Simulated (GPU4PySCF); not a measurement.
C₁₀H₁₀Cl₂Hf, neutral, multiplicity 1. Atoms are numbered in the order given.

```xyz
23

Hf     0.0462     0.0474     0.0296
C     -0.2898    -1.9135     1.5522
C     -1.3342    -1.9468     0.6106
C     -2.1494    -0.8030     0.8197
C     -1.6191    -0.0914     1.9189
C     -0.4612    -0.7587     2.3568
H      0.5255    -2.6169     1.6260
H     -1.4827    -2.7023    -0.1459
H     -3.0330    -0.5367     0.2586
H     -1.9959     0.8412     2.3071
H      0.2074    -0.4292     3.1373
C     -1.0362    -0.5248    -2.1440
C      0.1948    -1.2300    -2.0950
C      1.2386    -0.2801    -2.1693
C      0.6631     1.0019    -2.2141
C     -0.7469     0.8503    -2.2059
H     -2.0211    -0.9657    -2.1229
H      0.3157    -2.3019    -2.0395
H      2.2935    -0.4982    -2.1249
H      1.1961     1.9402    -2.2088
H     -1.4666     1.6549    -2.2065
Cl    -0.2447     2.3738     0.5842
Cl     2.3257    -0.2338     0.7576
```

Geometry optimised at ωB97X-D3(BJ)/def2-TZVP. The spin state was assumed, not searched. The isomer is the one that the SMILES or the coordinates give; other isomers of the formula were not compared. The def2 effective core potentials stand for the cores of Hf; spin–orbit coupling is left out.

Computed with ωB97X-D3(BJ)/def2-TZVP (GPU4PySCF).

Frequencies are harmonic and unscaled.

```tsv
mode	ν (cm⁻¹)	IR (km/mol)	Raman (Å⁴/amu)	depolarisation	moving atoms (share of kinetic energy)
1	21	0.4	0.0	–	C 63 %, Cl 18 %, H 18 %
2	52	0.0	0.1	0.75	C 75 %, H 22 %
3	111	2.5	2.1	0.75	Cl 88 %, C 8 %
4	133	0.6	0.1	0.75	C 42 %, Hf 31 %, Cl 22 %
5	145	0.1	0.5	0.74	C 55 %, Hf 19 %, Cl 18 %
6	147	0.0	1.9	0.75	Cl 56 %, C 36 %
7	166	4.0	0.9	0.75	Cl 60 %, C 23 %, Hf 14 %
8	264	4.0	3.0	0.75	C 76 %, H 19 %
9	272	13.2	11.3	0.42	C 78 %, H 16 %
10	298	3.2	9.3	0.41	C 76 %, H 17 %
11	301	17.3	3.6	0.73	C 61 %, Cl 23 %, H 16 %
12	318	32.1	2.1	0.75	C 53 %, Hf 37 %, H 9 %
13	321	2.0	11.9	0.12	C 68 %, H 15 %, Cl 13 %
14	339	39.6	0.1	0.74	Cl 58 %, Hf 21 %, C 17 %
15	347	37.4	5.1	0.11	Cl 70 %, Hf 16 %, C 11 %
16	632	0.2	0.1	0.66	C 84 %, H 16 %
17	635	1.4	0.0	–	C 83 %, H 16 %
18	639	1.0	0.1	0.75	C 81 %, H 19 %
19	641	0.2	0.2	0.31	C 80 %, H 20 %
20	844	183.3	1.7	0.72	H 84 %, C 16 %
21	845	32.2	1.2	0.41	H 81 %, C 19 %
22	849	99.5	0.2	0.74	H 80 %, C 20 %
23	852	48.8	5.4	0.26	H 85 %, C 15 %
24	863	4.2	0.3	0.75	H 67 %, C 33 %
25	864	4.2	0.7	0.74	C 59 %, H 41 %
26	866	0.3	0.8	0.75	C 82 %, H 18 %
27	867	0.1	0.4	0.73	C 85 %, H 15 %
28	870	5.0	1.6	0.72	H 50 %, C 50 %
29	871	1.9	1.2	0.75	C 77 %, H 23 %
30	949	0.8	0.5	0.65	H 83 %, C 17 %
31	951	1.7	0.1	0.75	H 83 %, C 17 %
32	964	0.2	0.3	0.74	H 80 %, C 20 %
33	965	1.8	0.0	–	H 81 %, C 19 %
34	1047	16.3	0.3	0.75	H 68 %, C 32 %
35	1050	13.6	0.7	0.73	H 68 %, C 32 %
36	1056	13.2	0.1	0.74	H 71 %, C 29 %
37	1057	2.8	0.5	0.62	H 70 %, C 29 %
38	1095	0.3	2.5	0.75	H 82 %, C 18 %
39	1096	0.2	2.9	0.27	H 82 %, C 18 %
40	1099	0.2	1.9	0.75	H 83 %, C 17 %
41	1099	1.9	4.1	0.74	H 82 %, C 18 %
42	1175	1.7	1.0	0.75	C 89 %, H 11 %
43	1177	0.0	88.9	0.00	C 89 %, H 11 %
44	1303	0.0	0.0	–	H 77 %, C 23 %
45	1305	0.0	0.0	–	H 77 %, C 23 %
46	1424	0.2	7.9	0.73	C 87 %, H 13 %
47	1427	0.0	7.0	0.75	C 88 %, H 12 %
48	1434	1.6	3.6	0.75	C 88 %, H 12 %
49	1436	0.1	4.1	0.65	C 88 %, H 12 %
50	1499	2.7	2.4	0.75	C 68 %, H 32 %
51	1499	0.7	5.0	0.72	C 67 %, H 33 %
52	1507	4.0	2.3	0.75	C 70 %, H 30 %
53	1509	2.2	4.5	0.73	C 70 %, H 30 %
54	3257	0.1	31.4	0.56	H 92 %, C 8 %
55	3260	0.1	64.4	0.75	H 92 %, C 8 %
56	3266	0.4	25.2	0.75	H 92 %, C 8 %
57	3267	0.4	66.5	0.67	H 92 %, C 8 %
58	3275	0.1	13.8	0.75	H 91 %, C 9 %
59	3277	0.0	26.1	0.46	H 91 %, C 9 %
60	3283	0.6	25.8	0.24	H 91 %, C 9 %
61	3283	0.3	75.2	0.17	H 91 %, C 9 %
62	3295	0.6	41.7	0.43	H 90 %, C 10 %
63	3296	0.9	224.8	0.05	H 90 %, C 10 %
```
